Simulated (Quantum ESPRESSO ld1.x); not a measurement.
Species: Pa17+. Configuration: [Xe] 4f14 5d6 (the NIST ground configuration). All-electron calculation, scalar-relativistic Kohn-Sham, LDA (Slater exchange, VWN5 correlation), spin-polarised, spherical densities, point nucleus; open shells are filled with parallel spins first. Program: ld1.x of Quantum ESPRESSO 7.5.

Radial electron density D(r) = 4 pi r^2 rho(r):

```
   r/bohr * D(r) (the largest magnitude, 177, reaches the edge; | marks zero)
0.0006318 |   *
0.0007239 |   *
0.0008227 |    *
0.0009426 |     *
  0.00108 |      *
 0.001237 |        *
 0.001418 |         *
 0.001611 |           *
 0.001846 |             *
 0.002115 |               *
 0.002423 |                  *
 0.002776 |                     *
 0.003155 |                       *
 0.003614 |                          *
 0.004141 |                             *
 0.004744 |                                *
 0.005392 |                                   *
 0.006177 |                                     *
 0.007077 |                                       *
 0.008108 |                                        *
  0.00929 |                                        *
  0.01056 |                                       *
   0.0121 |                                      *
  0.01386 |                                    *
  0.01588 |                                   *
  0.01819 |                                   *
  0.02067 |                                    *
  0.02369 |                                      *
  0.02714 |                                           *
  0.03109 |                                               *
  0.03562 |                                                    *
  0.04048 |                                                      *
  0.04638 |                                                      *
  0.05314 |                                                   *
  0.06088 |                                               *
  0.06975 |                                           *
  0.07927 |                                           *
  0.09082 |                                             *
   0.1041 |                                                  *
   0.1192 |                                                    *
   0.1366 |                                                  *
   0.1552 |                                           *
   0.1778 |                                    *
   0.2038 |                               *
   0.2334 |                                *
   0.2674 |                                   *
    0.304 |                                     *
   0.3482 |                                 *
    0.399 |                          *
   0.4571 |                  *
   0.5195 |             *
   0.5952 |           *
   0.6819 |         *
   0.7813 |       *
   0.8951 |     *
    1.017 |   *
    1.165 | *
    1.335 |*
     1.53 *
    1.753 *
    1.992 *
    2.282 *
    2.615 *
```

D(r) has 4 maxima, at r = 0.00878, 0.0428, 0.120, 0.297 bohr, and minima at 0.0176, 0.0762, 0.214 bohr, inside which lie 1.85, 10.87, 30.21 electrons.

The calculation behind this needed 0.89 s of wall time on one thread (processor not recorded).
